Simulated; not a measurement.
Species: Sb II. Configuration: [Kr] 4d10 5s2 5p1 4f1 (not the ground configuration). All-electron calculation, Dirac Kohn-Sham, exchange-only LDA, spin-unpolarised, spherical densities, point nucleus; open shells fill j = l - 1/2 first. Program: a radial shooting solver on a logarithmic mesh with Libxc functionals.

Unscreened Slater integrals over Kohn-Sham orbitals (eV). Large and small components are both included. Empty in this configuration: 5p3/2.

\begin{tabular}{lr}
integral & value \\ \hline
F0(4f5/2,4f5/2) & 2.8437 \\
F2(4f5/2,4f5/2) & 1.4820 \\
F4(4f5/2,4f5/2) & 0.96531 \\
F0(4f5/2,5p1/2) & 3.6851 \\
G2(4f5/2,5p1/2) & 0.30379 \\
F0(4f5/2,5s1/2) & 3.7042 \\
G3(4f5/2,5s1/2) & 0.15373 \\
F0(4f5/2,4d5/2) & 3.7339 \\
F2(4f5/2,4d5/2) & 0.18322 \\
F4(4f5/2,4d5/2) & 0.043444 \\
G1(4f5/2,4d5/2) & 0.053175 \\
G3(4f5/2,4d5/2) & 0.029760 \\
G5(4f5/2,4d5/2) & 0.020152 \\
F0(4f5/2,5p3/2) & 3.6800 \\
F2(4f5/2,5p3/2) & 0.75278 \\
G2(4f5/2,5p3/2) & 0.33125 \\
G4(4f5/2,5p3/2) & 0.21481 \\
F0(5p1/2,5p1/2) & 9.9140 \\
F0(5p1/2,5s1/2) & 10.662 \\
G1(5p1/2,5s1/2) & 7.1333 \\
F0(5p1/2,4d5/2) & 12.393 \\
G3(5p1/2,4d5/2) & 1.1098 \\
F0(5p1/2,5p3/2) & 9.7333 \\
G2(5p1/2,5p3/2) & 5.2225 \\
F0(5s1/2,5s1/2) & 11.660 \\
F0(5s1/2,4d5/2) & 14.233 \\
G2(5s1/2,4d5/2) & 1.9521 \\
F0(5s1/2,5p3/2) & 10.427 \\
G1(5s1/2,5p3/2) & 6.7717 \\
F0(4d5/2,4d5/2) & 23.806 \\
F2(4d5/2,4d5/2) & 11.943 \\
F4(4d5/2,4d5/2) & 7.8713 \\
F0(4d5/2,5p3/2) & 12.000 \\
F2(4d5/2,5p3/2) & 3.2608 \\
G1(4d5/2,5p3/2) & 1.0978 \\
G3(4d5/2,5p3/2) & 0.98560 \\
F0(5p3/2,5p3/2) & 9.5650 \\
F2(5p3/2,5p3/2) & 5.1517 \\
\end{tabular}

The calculation behind this took 0.15 s of wall time on one thread (processor not recorded).
